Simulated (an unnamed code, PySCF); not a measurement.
Reaction 2 R1 + R2 → P1, each structure at its B3LYP-D3(BJ)/def2-TZVP stationary point, reached from a drawn start (curvature not checked).
R1, H2O (SMILES O) (charge 0, multiplicity 1):
```
atom   x (Å)    y (Å)    z (Å)
----  ------  -------  -------
O     0.0000   0.0000   0.3896
H     0.0000   0.7650  -0.1949
H     0.0000  -0.7650  -0.1949
```
R2: SiF4 (SMILES F[Si](F)(F)F), charge 0, multiplicity 1.
P1, F4H4O2Si (SMILES F[Si](F)(F)F.O.O) (charge 0, multiplicity 1):
```csv
atom,x (Å),y (Å),z (Å)
F,-0.6349,-2.1227,0.1624
Si,-1.5492,-0.8728,-0.0919
F,-1.1662,0.3167,0.8565
F,-3.0260,-1.2924,0.2469
F,-1.5191,-0.4338,-1.5982
O,1.2047,-0.1410,-0.7661
H,1.8221,-0.8707,-0.6425
H,1.3061,0.1489,-1.6796
O,1.5046,1.9759,1.2490
H,1.4086,1.2874,0.5751
H,0.6493,2.0042,1.6885
```

P less R. No zero-point or thermal terms. One arrangement of each flexible species, with no search for the lowest. No counterpoise correction.

Frozen-core correlation throughout. CBS(a, b) extrapolates the correlation energy as X⁻³ and adds the Hartree–Fock energy of set b.

Programs: unnamed code (Gaussian orbitals); PySCF for the D3/D4 terms. No computed number here is a measurement.

Give the reaction energy at the level PBE0-D3(BJ)/def2-TZVPPD.

-37 kJ/mol

Estimate the reaction energy that CAM-B3LYP/def2-TZVPPD returns for this input.

-34 kJ/mol

What is the computed reaction energy (MP2/CBS(aug-cc-pV(T+d)Z, aug-cc-pV(Q+d)Z) + ΔCCSD(T)/aug-cc-pV(D+d)Z)?

-38 kJ/mol

The unnamed code is a quantum-chemistry and plane-wave program.
